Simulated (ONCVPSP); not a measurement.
How hard is this sulfur ONCV potential?

```
Element                 : S
Generator               : ONCVPSP 4.0.1
Type                    : optimised norm-conserving Vanderbilt (ONCV)
Functional              : PBEsol
Relativity              : scalar-relativistic
Frozen core             : [Ne]
Valence charge          : 6
Reference configuration : 3s2 3p4
Partial waves           : 3s: rc 1.45 bohr, ncon 4, nbas 7, qcut 5.7 1/bohr, 2 projectors, debl 4 Ha; 3p: rc 1.50 bohr, ncon 5, nbas 8, qcut 4.4 1/bohr, 1 projector; d scattering state at 0.04 Ha: rc 1.60 bohr, ncon 4, nbas 8, qcut 5.2 1/bohr, 2 projectors, debl 2.9 Ha
Local potential         : polynomial inside 1.35 bohr (lpopt 5, dvloc0 0 Ha)
Core correction         : Teter function, fcfact 4.25, rcfact 1
```

Problem. For each optimised wave give the share of its norm inside rc, the residual kinetic energy above qcut (Ha) and the cutoffs (Ha) for errors of 10, 1, 0.1 and 0.01 mHa per electron.

Solution.

```json
{"wave": "3s", "norm inside rc": "0.397", "residual KE": "1.5e-04", "10 mHa": "9.6", "1 mHa": "13.4", "0.1 mHa": "17.5", "0.01 mHa": "46.6"}
{"wave": "s projector 2", "norm inside rc": "0.093", "residual KE": "6.1e-04", "10 mHa": "12.1", "1 mHa": "15.6", "0.1 mHa": "43.1", "0.01 mHa": "80.9"}
{"wave": "3p", "norm inside rc": "0.285", "residual KE": "5.8e-04", "10 mHa": "4.0", "1 mHa": "6.1", "0.1 mHa": "24.2", "0.01 mHa": "52.5"}
{"wave": "d projector 1", "norm inside rc": "0.001", "residual KE": "1.6e-05", "10 mHa": "0.1", "1 mHa": "2.8", "0.1 mHa": "8.8", "0.01 mHa": "15.0"}
{"wave": "d projector 2", "norm inside rc": "0.142", "residual KE": "7.0e-02", "10 mHa": "19.1", "1 mHa": "50.7", "0.1 mHa": "104.2", "0.01 mHa": "118.6"}
```

The occupied waves need 13 Ha and 24 Ha for 1 and 0.1 mHa. Rows with under 1 % of the norm inside rc give no meaningful cutoff. The cutoffs count occupied waves only; projector 2 of the d channel, the hardest unoccupied one, needs 51 Ha at the loose tolerance.

The ONCVPSP run behind this took 3.1 s of wall time on one thread (processor not recorded).
